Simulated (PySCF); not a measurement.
# Core levels of `Nc1cccc(I)c1`, C$_{6}$H$_{6}$IN

Numbering as in the mapped SMILES `[NH2:1][c:2]1[cH:3][cH:4][cH:5][c:6]([I:7])[cH:8]1`. Each H is labelled by its parent atom.

Calculated values (PySCF 2.14 with density-fitted X2C routines): core levels, PBE/pcJ-1 (dyall-v2z on I), gas phase, Gaussian nuclear model, PBE0-D3(BJ)/def2-SVP geometry.

Spinor energies are not binding energies: they lack relaxation and carry the functional's self-interaction error, while the splittings of deep shells compare well with spectra.

Problem. List the spinor energies −ε of I7 between 25 eV and 9 keV with their spin–orbit splittings (spin–orbit X2C-1e with SNSO screening).

Solution. 
```
shell  −ε (eV)  splitting (eV)
   2s   5084.9                
2p1/2   4769.9          296.96
2p3/2   4472.9                
   3s   1025.7                
3p1/2    895.8           56.07
3p3/2    839.7                
3d3/2    611.1           11.64
3d5/2    599.5                
   4s   179.34                
4p1/2   134.03           10.94
4p3/2   123.09                
4d3/2    50.34            1.72
4d5/2    48.62
```

Problem. What binding energies does ΔSCF with one localised hole give?

Solution. 
```tsv
atom	line	binding energy (eV)	−ε less binding energy (eV)	partner line (eV)
I7	3d5/2	622.03	-22.57	3d3/2 633.67
I7	4d5/2	55.72	-7.10	4d3/2 57.44
```

−ε falls short of the binding energy where the functional's self-interaction lifts the orbital by more than relaxation lowers the ion. The partner line adds the orbital splitting. Absolute values are off by a few eV, shifts between compounds are better.

The PySCF run behind this (14 atoms in its input) took 88 s on one thread of AMD EPYC 9R14, with a peak memory of 1.8 GiB. The host was shared with other jobs, which can slow a run.
